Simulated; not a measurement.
`O[CH2][GeH2][SiH3]` + NH₃ → `N[CH2][GeH2][SiH3]` + H₂O  (substitution at a C–O bond)

Gas-phase electronic energies from the program, PBE0-D4/def2-TZVP geometries. CBS: MP2 limit from def2 TZ/QZ plus the TZ coupled-cluster correction, frozen cores. This one scheme is used for every species. DFT in def2-TZVPP. B3LYP here is the variant with VWN-RPA as its local correlation; programs differ in this. For Ge outer-core shells are correlated without core-valence functions, which leaves a few kJ/mol of doubt a bond. Scalar relativity is left out up to krypton. One conformer a species, not always the lowest.

Question: Is it downhill or uphill in electronic energy at CCSD(T)/CBS, and by how much? (An estimate is asked.)

Answer: The calculation gave: Downhill: ΔE = -23.6 kJ/mol.

Question: What do these levels give: PBE-D4, PBE0-D4, B3LYP-D4, ωB97X-V, B2PLYP, r2SCAN, B3LYP, MP2/def2-TZVPP, SCS-MP2/def2-TZVPP, HF/def2-QZVPP, MP2/def2-QZVPP, MP2/CBS(def2)? (Estimate.)

Answer: The calculation gave: PBE-D4 -19.4, PBE0-D4 -21.4, B3LYP-D4 -18.7, ωB97X-V -18.6, B2PLYP -17.8, r2SCAN -17.1, B3LYP -13.7, MP2/def2-TZVPP -26.3, SCS-MP2/def2-TZVPP -22.6, HF/def2-QZVPP -13.5, MP2/def2-QZVPP -27.1, MP2/CBS(def2) -27.9 kJ/mol.

Largest T1 diagnostic among the species: 0.011.

The D4 term adds −5.0 kJ/mol with B3LYP and −2.8 kJ/mol with PBE0; it sums over pairs of atoms, weighted by their polarisabilities, and B3LYP, whose exchange is more repulsive, gets the larger term. In def2-TZVPP, CCSD(T) changes the Hartree–Fock value by −8.2 kJ/mol (the triples alone add −0.6 kJ/mol) and MP2 changes it by −12.4 kJ/mol.

Wall times of runs on species here (3 to 13 atoms): PBE-D4/def2-TZVPP single point (4 runs), 0.25 to 2.9 s each on 2 to 4 threads; PBE0-D4/def2-TZVP vibrational analysis (2 runs), 0.8 to 7.5 s each on 2 threads; CCSD(T)/def2-QZVPP single point (2 runs), 1.4 to 10 s each on 2 threads; CCSD(T)/def2-TZVPP single point (4 runs), 0.3 s to 4.4 min each on 2 to 4 threads. They ran on AMD EPYC 7R13 or Arm Neoverse V2 (where recorded). Some hosts were shared, and the program was a development build.
